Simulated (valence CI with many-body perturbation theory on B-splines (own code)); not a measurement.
E1 transitions of Db⁹¹⁺

Level of theory: valence CI with perturbative core correlation (CI+MBPT): four valence electrons over a frozen Dirac-Fock core [Ne], radial functions for each j: 11 s, 11 p, 10 d, 8 f, 5 g, 2 h, with the one-electron correlation potential Σ1, the two-electron term Σ2, the three-electron term Σ3, Breit, model QED; selected CI, second order for the rest, scaled by the run's own slope (own B-spline code, finite nucleus).

No measured spectrum was set against this ion. As an estimate, large intervals hold to a few tenths of a per cent, small ones and those within an open d or f shell to about a per cent. Among the levels kept, up to 690 cm⁻¹ of a level comes from second order outside the variational space, and about a tenth of that is noise between levels of different J, which matters for small intervals.

Lines 101 to 150 of 479 in falling wavelength, among levels below 7613.3 eV, chosen from the strongest by gf and those to the six lowest levels. Wavelengths and rates use the calculated energies. Electric multipoles are in the length gauge, E1 and E2 with the static RPA response of the core. Weak lines are less certain than strong ones. Lines between different terms over intervals too small for the method are left out, as are lines whose strength nearly cancels. The highest levels of a list are the least certain.

Levels are named by their leading jj configuration (3d3/2^4 stands for four electrons in 3d with j = 3/2), which in mixed levels can hold well under half, so a name can repeat and another be missing. Letters in brackets count levels of one name in rising energy.

```csv
λ vac (nm),Upper,Lower,A (s⁻¹),S (a.u.) with core polarisation,S without
1.586,(3s 3p1/2 3d5/2^2) J=3 [a],(3s 3p1/2 3p3/2 3d5/2) J=2 [b],4.78e+11,6.59e-03,6.64e-03
1.584,(3s 3p1/2^2 3d5/2) J=3,(3s 3p1/2^2 3p3/2) J=2,1.78e+12,2.45e-02,2.47e-02
1.583,(3s 3p1/2 3p3/2 3d5/2) J=2 [c],(3s 3p1/2 3p3/2^2) J=1 [a],2.04e+12,2.00e-02,2.02e-02
1.578,(3s 3p1/2 3d3/2 3d5/2) J=3 [a],(3s 3p1/2 3p3/2 3d3/2) J=2 [a],1.68e+12,2.28e-02,2.30e-02
1.578,(3s 3p1/2 3d3/2 3d5/2) J=5,(3s 3p1/2 3p3/2 3d3/2) J=4,1.90e+12,4.06e-02,4.10e-02
1.578,(3p1/2^2 3p3/2 3d5/2) J=3,(3s 3p1/2 3p3/2 3d3/2) J=2 [b],2.31e+12,3.13e-02,3.15e-02
1.577,(3s 3p3/2^2 3d5/2) J=2 [c],(3s 3p3/2^3) J=1,3.89e+12,3.77e-02,3.80e-02
1.577,(3s^2 3d3/2 3d5/2) J=1,(3s^2 3p3/2 3d3/2) J=1,1.02e+12,5.92e-03,5.96e-03
1.577,(3s 3p1/2 3d5/2^2) J=2 [a],(3s 3p1/2 3p3/2 3d5/2) J=3 [a],5.70e+11,5.51e-03,5.56e-03
1.577,(3s 3p1/2 3d3/2 3d5/2) J=2 [c],(3s 3p1/2 3p3/2 3d3/2) J=1 [b],1.01e+12,9.78e-03,9.86e-03
1.576,(3s 3p1/2 3p3/2 3d5/2) J=1 [c],(3s 3p1/2 3p3/2^2) J=1 [a],1.34e+12,7.78e-03,7.84e-03
1.576,(3s 3p1/2 3p3/2 3d5/2) J=3 [a],(3s 3p1/2 3p3/2^2) J=2 [a],2.76e+12,3.73e-02,3.76e-02
1.576,(3s^2 3d3/2 3d5/2) J=1,(3s^2 3p3/2 3d3/2) J=0,1.10e+12,6.40e-03,6.45e-03
1.575,(3s 3p1/2 3d3/2 3d5/2) J=4 [b],(3s 3p1/2 3p3/2 3d3/2) J=3 [a],8.90e+11,1.54e-02,1.56e-02
1.571,(3s 3p1/2 3p3/2 3d5/2) J=2 [c],(3s 3p1/2 3p3/2^2) J=2 [b],6.96e+11,6.66e-03,6.72e-03
1.570,(3s 3p1/2 3p3/2 3d5/2) J=1 [b],(3s 3p1/2 3p3/2^2) J=0,1.26e+12,7.20e-03,7.26e-03
1.567,(3s 3p1/2 3d3/2 3d5/2) J=1 [a],(3s 3p1/2 3p3/2 3d3/2) J=1 [a],9.93e+11,5.66e-03,5.71e-03
1.566,(3s 3p1/2 3p3/2 3d5/2) J=3 [d],(3s 3p1/2 3p3/2^2) J=2 [b],2.18e+12,2.90e-02,2.92e-02
1.566,(3p1/2^2 3d5/2^2) J=4,(3s 3p1/2 3d3/2 3d5/2) J=4 [b],3.30e+11,5.62e-03,5.66e-03
1.566,(3p1/2^2 3d3/2 3d5/2) J=4,(3s 3p1/2 3d3/2^2) J=3,5.81e+11,9.90e-03,9.98e-03
1.565,(3s^2 3p3/2 3d5/2) J=3,(3s^2 3p3/2^2) J=2,3.74e+12,4.96e-02,5.00e-02
1.565,(3s 3p1/2 3d3/2 3d5/2) J=2 [a],(3s 3p1/2 3p3/2 3d3/2) J=2 [a],8.07e+11,7.63e-03,7.70e-03
1.562,(3s 3p1/2 3d5/2^2) J=1 [b],(3s 3p1/2 3p3/2 3d5/2) J=1 [c],1.17e+12,6.61e-03,6.66e-03
1.562,(3s 3p1/2 3d3/2 3d5/2) J=1 [a],(3s 3p1/2 3p3/2 3d3/2) J=0,1.14e+12,6.41e-03,6.46e-03
1.561,(3s^2 3d5/2^2) J=0,(3s^2 3p3/2 3d5/2) J=1,5.04e+12,9.45e-03,9.53e-03
1.561,(3s 3p1/2 3d3/2 3d5/2) J=4 [d],(3s 3p1/2 3p3/2 3d3/2) J=3 [c],1.08e+12,1.83e-02,1.84e-02
1.560,(3p1/2^2 3d5/2^2) J=2,(3p1/2^2 3p3/2 3d5/2) J=2,1.75e+12,1.64e-02,1.65e-02
1.558,(3s 3p1/2 3d5/2^2) J=3 [a],(3s 3p1/2 3p3/2 3d5/2) J=3 [b],2.10e+12,2.75e-02,2.77e-02
1.558,(3s 3p1/2 3p3/2 3d5/2) J=4 [c],(3s 3p1/2 3p3/2^2) J=3,1.89e+12,3.17e-02,3.19e-02
1.556,(3s^2 3d3/2 3d5/2) J=4,(3s^2 3p3/2 3d3/2) J=3,2.05e+12,3.43e-02,3.46e-02
1.556,(3s 3p1/2 3d5/2^2) J=2 [b],(3s 3p1/2 3p3/2 3d5/2) J=2 [b],1.31e+12,1.22e-02,1.23e-02
1.550,(3p1/2^2 3d5/2^2) J=0,(3p1/2^2 3p3/2 3d5/2) J=1,3.11e+12,5.72e-03,5.77e-03
1.550,(3s^2 3d5/2^2) J=2,(3s^2 3p3/2 3d5/2) J=2,2.91e+12,2.68e-02,2.70e-02
1.549,(3s 3p1/2 3d5/2^2) J=2 [a],(3s 3p1/2 3p3/2 3d5/2) J=2 [a],2.60e+12,2.38e-02,2.40e-02
1.548,(3s^2 3d5/2^2) J=4,(3s^2 3p3/2 3d5/2) J=4,1.16e+12,1.92e-02,1.93e-02
1.548,(3s 3p1/2 3d5/2^2) J=5,(3s 3p1/2 3p3/2 3d5/2) J=5,1.04e+12,2.10e-02,2.12e-02
1.546,(3s 3p3/2^2 3d5/2) J=3 [c],(3s 3p3/2^3) J=2,2.87e+12,3.66e-02,3.69e-02
1.540,(3p1/2^2 3d5/2^2) J=4,(3s 3p1/2 3d3/2 3d5/2) J=4 [a],4.62e+11,7.50e-03,7.56e-03
1.538,(3p1/2^2 3d3/2 3d5/2) J=3,(3s 3p1/2 3d3/2^2) J=2 [a],4.83e+11,6.07e-03,6.12e-03
1.538,(3s 3p1/2 3d3/2 3d5/2) J=4 [d],(3s 3p1/2 3p3/2 3d3/2) J=3 [b],8.04e+11,1.30e-02,1.31e-02
1.537,(3s 3p1/2^2 3d5/2) J=2,(3s 3p1/2^2 3p3/2) J=2,2.77e+11,2.48e-03,2.50e-03
1.537,(3s 3p1/2 3d5/2^2) J=1 [a],(3s 3p1/2 3p3/2 3d5/2) J=1 [a],1.13e+12,6.10e-03,6.15e-03
1.532,(3s 3p1/2 3d5/2^2) J=4 [a],(3s 3p1/2 3p3/2 3d5/2) J=4 [a],1.13e+12,1.80e-02,1.82e-02
0.7060,(3s^2 3p3/2^2) J=2,(3s^2 3p1/2 3d3/2) J=2,8.87e+09,7.70e-06,7.79e-06
0.7041,(3s^2 3p3/2^2) J=2,(3s 3p1/2^2 3p3/2) J=1,7.49e+10,6.45e-05,6.51e-05
0.6917,(3s^2 3p3/2^2) J=0,(3s 3p1/2^2 3p3/2) J=1,6.79e+10,1.11e-05,1.12e-05
0.6915,(3s^2 3p3/2^2) J=2,(3s 3p1/2^2 3p3/2) J=2,2.49e+10,2.03e-05,2.05e-05
0.5379,(3s 3p3/2 3d3/2^2) J=3 [a],(3s 3p1/2 3p3/2 3d3/2) J=2 [f],4.57e+12,2.46e-03,2.48e-03
0.5347,(3s 3p3/2^2 3d5/2) J=4 [a],(3s^2 3p3/2 3d5/2) J=3,1.01e+13,6.87e-03,6.94e-03
0.5330,(3p1/2 3p3/2 3d3/2^2) J=3,(3s 3p1/2 3d3/2^2) J=2 [b],4.04e+12,2.12e-03,2.14e-03
```

Run time: the run behind this needed 2.1 min (wall time) on one thread of Arm Neoverse V1. The host was shared with other jobs.
